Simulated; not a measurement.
Harmonic frequencies (cm⁻¹) at PBE0-D4/def2-TZVP from the program: 609, 748, 926, 1162, 2626, 2752.

Problem. Which molecule is it?
A. `BI`
B. `FB(F)[SeH]`
C. `C#CBF`
D. `FB(Cl)Cl`

Solution. A.

Wall-clock times of runs on species here: PBE0-D4/def2-TZVP vibrational analysis (4 runs), 7.5 to 52 s each. They ran on 2 to 4 threads of Arm Neoverse V1 (where recorded). Some shared hosts; development build.
